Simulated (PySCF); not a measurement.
Isomers of C3H8O3S. Method used: TDDFT CAM-B3LYP/def2-SVPD, vertical, gas phase, core orbitals frozen in the response (PySCF). Geometries: PBE0-D3(BJ)/def2-SVP; one conformer of each isolated species. Triplets are in the Tamm–Dancoff approximation.

A. `O=S(O)(C(C)C)=O`
B. `CS(=O)(=O)CCO`
C. `CCS(=O)(=O)OC`

Lowest singlet levels (six at most, fewer where fewer were computed) with oscillator strengths:

1. 7.62 eV (f 0.012); 7.74 eV (f 0.009); 8.26 eV (f 0.012); 8.36 eV (f 0.018); 8.39 eV (f 0.010); 8.46 eV (f 0.039)
2. 8.40 eV (f 0.018); 8.48 eV (f 0.004); 8.64 eV (f 0.019); 8.77 eV (f 0.009); 8.82 eV (f 0.012); 8.89 eV (f 0.007); T1 8.01 eV
3. 8.00 eV (f 0.017); 8.20 eV (f 0.045); 8.54 eV (f 0.008); 8.63 eV (f 0.007); 8.72 eV (f 0.007); 8.89 eV (f 0.041); T1 7.70 eV

Question: Which spectrum belongs to which structure?

Answer: 1 = B, 2 = C, 3 = A.
- A: S1 at 8.00 eV, HOMO→LUMO (59%), HOMO-1→LUMO (24%); Löwdin shares by element: HOMO oxygen 59% or more, carbon 12% or more, sulfur 10% (atoms not listed hold the other 20%); LUMO sulfur 33%, hydrogen 19% or more, oxygen 18% or more (atoms not listed hold the other 30%); HOMO -10.47 and LUMO 0.55 eV.
- B: S1 at 7.62 eV, HOMO→LUMO (71%), HOMO→LUMO+3 (10%), HOMO→LUMO+2 (9%); Löwdin shares by element: HOMO oxygen 62% or more, carbon 20% or more, hydrogen 6% or more; LUMO sulfur 26%, hydrogen 22% or more, carbon 11% or more (atoms not listed hold the other 41%); HOMO -9.76 and LUMO 0.61 eV.
- C: S1 at 8.40 eV, HOMO→LUMO (74%); Löwdin shares by element: HOMO oxygen 62%, carbon 14% or more (atoms not listed hold the other 24%); LUMO carbon 22% or more, sulfur 20%, hydrogen 11% or more (atoms not listed hold the other 47%); HOMO -10.48 and LUMO 0.83 eV.

Run times: 3 timed runs behind this (TDDFT CAM-B3LYP/def2-SVPD; inputs of 15 atoms) took 1.8 to 5.1 min of wall time each, on one thread (processor not recorded).
